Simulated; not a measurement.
All-electron atom: Fe+ in [Ar] 3d6 4s1.

Method: non-relativistic Kohn-Sham, PBEsol, spin-polarised, spherical densities, point nucleus; open shells are filled with parallel spins first; computed with a radial shooting solver on a logarithmic mesh with Libxc functionals.

Energy parts (Ry):
total: -2523.96688
kinetic: 2521.79600
electron-nucleus: -5993.82237
Hartree: 1055.92155
exchange-correlation: -107.86205

Orbitals (lengths in bohr, moments of r in powers of bohr; r(90%) holds 90 % of the orbital's charge):
orbital	occ.	eigenvalue (Ry)	r(90%)	<r^2>
1s up	1	-509.6327	0.105	0.004697
1s down	1	-509.6297	0.105	0.004697
2s up	1	-59.82747	0.419	0.08632
2s down	1	-59.68001	0.418	0.08603
2p up	3	-51.71836	0.388	0.06902
2p down	3	-51.60740	0.387	0.06873
3s up	1	-7.46844	1.23	0.7764
3s down	1	-7.15201	1.23	0.7809
3p up	3	-5.10333	1.33	0.8750
3p down	3	-4.78989	1.34	0.8832
3d up	5	-1.29333	1.90	1.566
3d down	1	-0.99302	2.00	1.722
4s up	1	-0.94932	3.97	8.152
4s down	0	-0.77541	4.20	9.003

The highest occupied level is 4s up at -12.916 eV. The electron density at the nucleus is 1.19e+04 e/bohr^3. For comparison, the ionisation energy in NIST's Atomic Spectra Database is 16.199 eV (measured). In exact Kohn-Sham theory the highest level is minus the ionisation energy, but local and semilocal functionals leave it too shallow, through self-interaction and a potential that decays too fast; potentials with the right tail come closer. Summed over all electrons, <r^2> = 25.13 bohr^2, which gives a Langevin (diamagnetic) susceptibility term of -19.9 x 10^-6 cm^3/mol. The spin density at the nucleus is 5.239 e/bohr^3 (1s 0.013, 2s -1.637, 3s 0.763, 4s 6.101), a Fermi contact field of 275 T.

Time and hardware: the run behind this took 0.19 s (wall time) on one thread (processor not recorded).
